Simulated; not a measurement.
Reaction (substitution at a C–Si bond): `OC(F)[SiH2]S` + `O[SiH2]O` → `O[SiH2]OC(O)F` + `[SiH3]S`

Computed with an electronic-structure code on PBE0-D4/def2-TZVP structures; ΔE is electronic, products minus reactants. CBS: MP2 limit from def2 TZ/QZ plus the TZ coupled-cluster correction, frozen cores. DFT in def2-TZVPP. B3LYP here is the variant with VWN-RPA as its local correlation; programs differ in this. One conformer a species, not always the lowest.

`OC(F)[SiH2]S`:

Cartesian coordinates in Å:
```
O 0.758 -0.044 1.662
C -0.445 -0.121 1.011
F -0.826 -1.461 0.851
Si -0.379 0.637 -0.746
S 1.423 -0.115 -1.623
H 1.465 -0.227 1.026
H -1.195 0.333 1.665
H -1.585 0.277 -1.529
H -0.200 2.107 -0.672
H 0.984 -1.387 -1.645
```

`O[SiH2]O`:

Cartesian coordinates in Å:
```
O 0.342 0.171 -1.399
Si 0.260 0.251 0.239
O -0.903 -0.712 0.884
H 0.617 -0.659 -1.792
H 1.510 -0.232 0.869
H -0.009 1.682 0.511
H -1.817 -0.500 0.688
```

`O[SiH2]OC(O)F`:

Z-matrix (Å, degrees):
```
Si
O 1 1.663
O 1 1.635 2 112.1
H 1 1.474 2 104.4 3 116.2
H 1 1.482 2 109.0 3 -123.4
C 2 1.365 1 124.6 3 44.1
H 3 0.959 1 117.1 2 -78.7
O 6 1.351 2 111.8 1 150.9
F 6 1.400 2 107.7 1 29.9
H 6 1.092 2 112.8 1 -86.6
H 8 0.965 6 108.1 2 -40.9
```

`[SiH3]S`:

Z-matrix (Å, degrees):
```
Si
S 1 2.137
H 1 1.485 2 111.6
H 1 1.485 2 111.6 3 -122.0
H 1 1.482 2 104.8 3 119.0
H 2 1.344 1 94.7 3 60.9
```

Is it downhill or uphill in electronic energy at CCSD(T)/CBS, and by how much? (Estimate.)

The calculation gave: Uphill: ΔE = +1.6 kcal/mol.

What do these levels give: B3LYP-D4, ωB97X-V, r2SCAN, PBE0, HF/def2-TZVPP, MP2/CBS(def2)? (Best estimate.)

The calculation gave: B3LYP-D4 1.2, ωB97X-V -0.4, r2SCAN 0.5, PBE0 0.9, HF/def2-TZVPP -5.9, MP2/CBS(def2) 2.8 kcal/mol.

Largest T1 diagnostic among the species: 0.012.

In def2-TZVPP, CCSD(T) changes the Hartree–Fock value by +5.9 kcal/mol (the triples alone add +0.7 kcal/mol) and MP2 changes it by +7.1 kcal/mol. From PBE to PBE0 (25 % exact exchange), in def2-TZVPP and without D4, ΔE moves by −1.8 kcal/mol.

Wall times of runs on species here (6 to 11 atoms): PBE0-D4/def2-TZVPP single point (4 runs), 0.9 to 3.6 s each; B3LYP-D4/def2-TZVPP single point (4 runs), 1.3 to 5.5 s each; wB97X-V/def2-TZVPP single point (4 runs), 2.7 to 9 s each; PBE0-D4/def2-TZVP relaxation (4 runs), 6 to 54 s each; PBE0-D4/def2-TZVP vibrational analysis (2 runs), 27 to 28 s each; CCSD(T)/def2-TZVPP single point (4 runs), 8 s to 5.9 min each. They ran on 2 to 4 threads of Arm Neoverse V1 or Arm Neoverse V2 (where recorded). Some hosts were shared with other jobs. The program was a development build.
